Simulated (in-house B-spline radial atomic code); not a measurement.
Radial electron density of Am+, [Rn] 5f7 7s1. Level of theory: scalar-relativistic (X2C) r2SCAN, spin-polarised, spherical fractional occupations, Fermi nucleus of rms radius 5.9048 fm; calculated with a radial B-spline atomic code at the basis-set limit.

One-electron X2C: radii and densities carry no picture-change correction, so inner-shell <1/r> comes out high (for 1s by about 2 % at Z = 33, 5 % at 54, 10 % at 75, 30 % at 118) and <r> low.

Columns: r (bohr), 4πr²n(r) (electrons per bohr), bar.

```
0.000211    7.727 ##
0.000266    10.27 ##
0.000337     13.6 ###
0.000426    17.82 ####
0.000538    23.15 #####
0.000681    29.93 #######
0.000861    38.31 #########
 0.00109    48.64 ###########
 0.00138    61.02 ##############
 0.00174    75.17 ##################
  0.0022    91.18 #####################
 0.00278    108.1 #########################
 0.00352    124.6 #############################
 0.00445    138.6 #################################
 0.00563    147.7 ###################################
 0.00711    149.6 ###################################
 0.00899    143.7 ##################################
  0.0114    132.3 ###############################
  0.0144    122.3 #############################
  0.0182    122.6 #############################
   0.023    139.1 #################################
  0.0291      167 #######################################
  0.0368    187.4 ############################################
  0.0465    182.2 ###########################################
  0.0588    157.8 #####################################
  0.0743    148.2 ###################################
   0.094    169.5 ########################################
   0.119    181.3 ###########################################
    0.15      148 ###################################
    0.19    113.6 ###########################
    0.24    125.1 #############################
   0.304    129.3 ##############################
   0.384    87.58 #####################
   0.486    50.84 ############
   0.614    43.64 ##########
   0.777    36.69 #########
   0.983    23.95 ######
    1.24    15.68 ####
    1.57    10.44 ##
    1.99    5.622 #
    2.51     2.36 #
    3.18   0.9007 
    4.02   0.3958 
    5.08   0.1527 
    6.42  0.03602 
    8.12 0.004227 
    10.3 0.0002062 
      13 4.006e-06
```

On this grid the curve has 4 maxima, near 0.00711, 0.0368, 0.119, 0.304 bohr.

The 7s up radial function P(r) = rR(r), positive near the nucleus:

```tsv
r (bohr)	P
0.000211	0.01471
0.000337	0.01949
0.000538	0.02535
0.000861	0.03243
0.00138	0.04049
0.0022	0.04847
0.00352	0.05418
0.00563	0.05291
0.00899	0.03763
0.0144	0.001857
0.023	-0.0469
0.0368	-0.06866
0.0588	-0.005597
0.094	0.09173
0.15	0.01285
0.24	-0.1319
0.384	0.08433
0.614	0.1248
0.983	-0.2616
1.57	-0.06554
2.51	0.4932
4.02	0.5472
6.42	0.186
10.3	0.01426
```

Timing: the run behind this took 0.92 s on one thread (processor not recorded).
